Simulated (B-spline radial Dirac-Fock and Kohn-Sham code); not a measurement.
## Form factor and incoherent scattering function of Md⁵⁰⁺

System: mendelevium as Md⁵⁰⁺, 1s2 2s2 2p6 3s2 3p6 3d10 4s2 4p6 4d10 4f5.

Method: relativistic Hartree-Fock (Dirac-Fock) wave functions, averaged over the configuration. Computed with a radial atomic solver. f₀ is the Fourier transform of the spherical electron density, S the Waller-Hartree incoherent function, and s = sin θ/λ. The electron scattering factor follows from the Mott-Bethe formula f_e = 0.023934 Å⁻¹·(Z − f₀)/s².

```
s (Å⁻¹)      f₀       S  f_e (Å)
      0  51.000   0.000        –
   0.05  50.956   0.033  479.101
    0.1  50.824   0.133  120.090
   0.15  50.606   0.297   53.606
    0.2  50.303   0.525   30.335
   0.25  49.917   0.814   19.562
    0.3  49.451   1.160   13.708
   0.35  48.910   1.560   10.177
    0.4  48.295   2.010    7.884
   0.45  47.613   2.505    6.310
    0.5  46.869   3.041    5.182
    0.6  45.211   4.216    3.709
    0.7  43.368   5.496    2.815
    0.8  41.387   6.842    2.229
    0.9  39.315   8.221    1.823
      1  37.198   9.606    1.527
    1.1  35.080  10.976    1.304
    1.2  32.999  12.313    1.130
    1.4  29.073  14.860    0.878
    1.6  25.604  17.220    0.705
    1.8  22.682  19.404    0.579
      2  20.308  21.435    0.483
    2.5  16.328  25.936    0.324
      3  13.980  29.643    0.231
    3.5  12.182  32.597    0.174
      4  10.525  34.942    0.135
      5   7.724  38.442    0.089
      6   5.979  40.996    0.063
```

f₀ starts at the number of electrons, 51, and has fallen to half at s ≈ 1.61 Å⁻¹. The sum of ⟨r²⟩ over the electrons is 2.389 bohr². For an ion f_e diverges as s goes to zero, because of the net charge.
